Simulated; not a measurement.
Ge18+, 14 electrons, occupied as [Ne] 3s1 3p3 (not the ground configuration).

Calculated with a radial shooting solver on a logarithmic mesh with Libxc functionals: scalar-relativistic Kohn-Sham, RPBE, spin-polarised, spherical densities, point nucleus; open shells are filled with parallel spins first.

Energy parts (Ry):
| part | energy |
|---|---|
| total | -3838.70921 |
| kinetic | 3915.58387 |
| electron-nucleus | -8454.24525 |
| Hartree | 817.31052 |
| exchange-correlation | -117.35835 |

Orbitals (lengths in bohr, moments of r in powers of bohr; <r^-3> diverges for s and p1/2):
orbital  occ.  eigenvalue (Ry)  <1/r>  <r^-3>       <r^4>     <r^2>
1s up       1        -857.6774  32.39       -  0.00002273  0.002972
1s down     1        -857.3640  32.39       -  0.00002272  0.002971
2s up       1        -151.3289  7.184       -    0.004420   0.05081
2s down     1        -151.0483  7.187       -    0.004373   0.05063
2p up       3        -138.9728  7.032    1014    0.003195   0.04017
2p down     3        -138.6099  7.032    1013    0.003166   0.04008
3s up       1        -54.27677  2.757       -      0.1472    0.3169
3s down     0        -52.73020  2.763       -      0.1477    0.3167
3p up       3        -50.35511  2.667   217.9      0.1455    0.3096
3p down     0        -48.83622  2.679   220.8      0.1459    0.3089
3d up       0        -44.71339  2.505   30.45      0.1121    0.2591
3d down     0        -43.44522  2.535   31.58      0.1094    0.2546
4s up       0        -27.18758  1.420       -       1.857     1.165
4p up       0        -25.63281  1.381   78.20       1.975     1.193
4f up       0        -22.26975  1.260   3.143       1.221    0.9040

The highest occupied level is 3p up at -685.12 eV. The configuration is held as typed, so some empty levels lie below it. Summed over all electrons, <r^2> = 1.594 bohr^2, which gives a Langevin (diamagnetic) susceptibility term of -1.26 x 10^-6 cm^3/mol. Spin moment in Bohr magnetons: 4. The density falls to 0.001 e/bohr^3 at r = 1.33 bohr.

Timing: the run behind this took 0.11 s on one thread (processor not recorded).
